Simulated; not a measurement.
**Worked example: the step energy**

An elementary step of C3H11Al, singlet (C₃H₉Al ([CH3][Al]([CH3])[CH3]) + H₂ → C₂H₇Al ([CH3][AlH][CH3]) + CH₄; Al–C, H–H broken or loosened, Al–H, C–H formed or tightened). “Start” and “end” are the PBE0-D4/def2-TZVP structures reached by relaxing down either side of its saddle point, with the molecules still in contact.

Basis: def2-TZVPP and def2-QZVPP; cores frozen in the correlated methods.

Energies in eV:

| quantity | end | start |
| --- | --- | --- |
| Hartree–Fock, triple zeta (X = 3) | -9849.94993 | -9849.45886 |
| Hartree–Fock, quadruple zeta (X = 4) | -9850.31890 | -9849.83096 |
| MP2 correlation, X = 3 | -17.71654 | -17.94035 |
| MP2 correlation, X = 4 | -18.82503 | -19.06258 |
| CCSD(T) correlation, X = 3 | -20.04738 | -20.22475 |

(1) Work out the step energy at the basis limit: extrapolate Hartree–Fock as E(X) = E∞ + A exp(−7.88 √X) and the MP2 correlation as E(X) = E∞ + B X^−2.97 (the exponents that Neese and Valeev fitted for def2-TZVPP and QZVPP), then add CCSD(T) − MP2 in triple zeta.

No T1 diagnostic of these runs exceeds 0.010.

## Answers

(1) Each step is linear, so take the differences first (end − start): Hartree–Fock -0.49107 (X = 3) and -0.48794 (X = 4); MP2 correlation 0.22381 and 0.23755; CCSD(T) correlation 0.17737.
Two points give E∞ = E(4) + w [E(4) − E(3)], with w = 1/(exp(7.88 (2 − √3)) − 1) = 0.1377 for Hartree–Fock and w = 1/((4/3)^2.97 − 1) = 0.7407 for the correlation.
Hartree–Fock: -0.48794 + 0.1377 × 0.00313 = -0.4875 eV.
MP2 correlation: 0.23755 + 0.7407 × 0.01374 = 0.2477 eV.
CCSD(T) − MP2: 0.17737 − 0.22381 = -0.0464 eV.
Sum: -0.4875 + 0.2477 + (-0.0464) = -0.2862 eV, or -6.60 kcal/mol. Plain CCSD(T) in triple zeta gives -0.3137 eV, so the larger basis shifts the result by 0.0275 eV.

Labels in which every atom is bracketed show which atoms are joined, not bond orders.

For scale, one of the runs: CCSD(T)/def2-TZVPP, 289 basis functions, launched by `dft run in.yaml --threads 8 --pin off --events-out ev --progress --plain --max-ram 19148MiB`. Hardware: 8 CPU threads of an Arm Neoverse V2, shared host. Wall time 91 s; peak host memory 8.9 GiB.
